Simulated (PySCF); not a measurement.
Geometries of 3 isomers of C3H10BN, from PySCF, PBE0-D3(BJ)/def2-SVP geometry optimisation, gas phase. One conformer each, no zero-point energy, no frequencies.

Question: Which isomer lies lowest at this level?
A.
```xyz
15
angstrom
B      2.270   -0.237   -0.236
N      0.922   -0.204   -0.561
C     -0.197    0.083    0.319
C     -0.931    1.343   -0.128
C     -1.135   -1.114    0.415
H      2.605   -0.007    0.905
H      3.076   -0.495   -1.101
H      0.639   -0.396   -1.518
H      0.240    0.267    1.314
H     -1.762    1.580    0.554
H     -1.354    1.212   -1.138
H     -0.247    2.204   -0.156
H     -1.574   -1.348   -0.569
H     -1.965   -0.911    1.109
H     -0.597   -2.006    0.768
```
B.
```xyz
15
angstrom
C      2.119   -0.993    0.019
C      1.765    0.226   -0.414
B      0.309    0.846   -0.572
N     -0.766   -0.271   -0.105
C     -2.167    0.150   -0.163
H      3.163   -1.319    0.091
H      1.388   -1.754    0.329
H      2.595    0.891   -0.695
H      0.118    1.816    0.161
H      0.019    1.117   -1.736
H     -0.615   -1.099   -0.685
H     -0.514   -0.555    0.845
H     -2.848   -0.649    0.165
H     -2.404    0.439   -1.195
H     -2.295    1.034    0.474
```
C.
```xyz
15
angstrom
C     -2.525    0.257    0.021
B     -1.188   -0.508    0.346
N     -0.004   -0.256   -0.345
C      1.291   -0.864   -0.139
C      2.345    0.124    0.332
H     -2.916    0.748    0.928
H     -2.433    1.021   -0.768
H     -3.307   -0.458   -0.289
H     -1.148   -1.355    1.218
H     -0.007    0.456   -1.070
H      1.633   -1.352   -1.071
H      1.165   -1.666    0.603
H      2.487    0.937   -0.399
H      3.318   -0.372    0.469
H      2.052    0.581    1.289
```

Answer: C. That is `CBNCC`, 8.5 kcal/mol below the next.

| SMILES | atoms numbered as above | E (Eh) | relative (kcal/mol) | relative (kJ/mol) | dipole (D) |
| --- | --- | --- | --- | --- | --- |
| CBNCC | [CH3:1][BH:2][NH:3][CH2:4][CH3:5] | -199.60230 | 0.0 | 0.0 | 1.72 |
| BNC(C)C | [BH2:1][NH:2][CH:3]([CH3:4])[CH3:5] | -199.58882 | 8.5 | 35.4 | 2.25 |
| C=C[BH2-][NH2+]C | [CH2:1]=[CH:2][BH2-:3][NH2+:4][CH3:5] | -199.53522 | 42.1 | 176.1 | 4.94 |

Cost: 3 timed runs behind this (PBE0-D3(BJ)/def2-SVP geometry optimisation; inputs of 15 atoms) took 25 to 49 s of wall time each, on one thread of Arm Neoverse V1 or Arm Neoverse V2. The hosts were shared, so the times are rough.
